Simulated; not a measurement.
Input (MP2/def2-TZVP) for the isolated B₂H₆²⁻ dianion. So small a dianion may be unbound to electron loss; this basis has no diffuse functions and keeps the extra electrons on the molecule either way:

Input:
```yaml
crystal:
  periodic: [false, false, false]
  atoms:
    - {symbol: B, position_ang: [-0.00276871, -0.00064845, 0.90671966]}
    - {symbol: H, position_ang: [1.16031926, 0.00200276, 1.41042327]}
    - {symbol: H, position_ang: [-0.58921149, 1.00608022, 1.40579906]}
    - {symbol: H, position_ang: [-0.58399556, -1.01110136, 1.40437239]}
    - {symbol: B, position_ang: [0.00276871, 0.00064845, -0.90671966]}
    - {symbol: H, position_ang: [0.58399556, 1.01110136, -1.40437239]}
    - {symbol: H, position_ang: [-1.16031926, -0.00200276, -1.41042327]}
    - {symbol: H, position_ang: [0.58921149, -1.00608022, -1.40579906]}
basis:
  gaussian:
    orbitals: def2-TZVP
total_charge: -2
magnetization: {spin_polarized: false}
correlation: {method: mp2, electrons: outside_noble_gas}
relax: {f_tol: 0.003, max_steps: 100}
```

End of the output:

```
761 factors; integrals over basis functions are off by at most 3.2e-4 eV
mean field: 0.16 GiB planned
mean field -1431.92932273 eV, -52.6224320139 hartree, gradient 8.6e-7 eV, S^2 0.000000; 0 other end points of the search recorded, 0 dependent functions left out
2 core orbitals not correlated
reference -1431.92932273 eV, -52.6224320139 hartree; 7, 7 occupied and 89, 89 virtual orbitals, 761 factors
densities: 0.16 GiB planned
second order -8.01943968 eV of doubles, -0.00000000 eV of singles
the calculation of the forces begins
relax step   4: F+E_penalty+E_count = -1439.94876241 eV  Δ(F+E_penalty+E_count) = -4.733e-6 eV  max|allowed force component| = 2.283e-3 eV/Å  Δτ_max = 0.0006 Å  (27 SCF iters, accepted)
these checks for a lower state are left out or cut short: cluster_reference
integrals: 0.04 GiB planned
761 factors; integrals over basis functions are off by at most 3.2e-4 eV
mean field: 0.16 GiB planned
mean field -1431.92932273 eV, -52.6224320139 hartree, gradient 8.6e-7 eV, S^2 0.000000; 1 other end points of the search recorded, 0 dependent functions left out
2 core orbitals not correlated
reference -1431.92932273 eV, -52.6224320139 hartree; 7, 7 occupied and 89, 89 virtual orbitals, 761 factors
densities: 0.16 GiB planned
second order -8.01943968 eV of doubles, -0.00000000 eV of singles
the calculation of the forces begins
Total energy: -1439.94876241 eV, -52.9171409863 hartree
Atom 0 at    -0.002772    -0.000649     0.907737 Å, force    -0.000007    -0.000002     0.002283 eV/Å
Atom 1 at     1.156744     0.001997     1.406145 Å, force     0.000183     0.000002    -0.001456 eV/Å
Atom 2 at    -0.587397     1.002981     1.401535 Å, force    -0.000085     0.000156    -0.001456 eV/Å
Atom 3 at    -0.582197    -1.007986     1.400113 Å, force    -0.000084    -0.000154    -0.001457 eV/Å
Atom 4 at     0.002772     0.000649    -0.907737 Å, force     0.000007     0.000002    -0.002283 eV/Å
Atom 5 at     0.582197     1.007986    -1.400113 Å, force     0.000084     0.000154     0.001457 eV/Å
Atom 6 at    -1.156744    -0.001997    -1.406145 Å, force    -0.000183    -0.000002     0.001456 eV/Å
Atom 7 at     0.587397    -1.002981    -1.401535 Å, force     0.000085    -0.000156     0.001456 eV/Å
Dipole moment:     0.000000    -0.000000    -0.000000 e Å
Checks for a lower state left out: cluster_reference
```
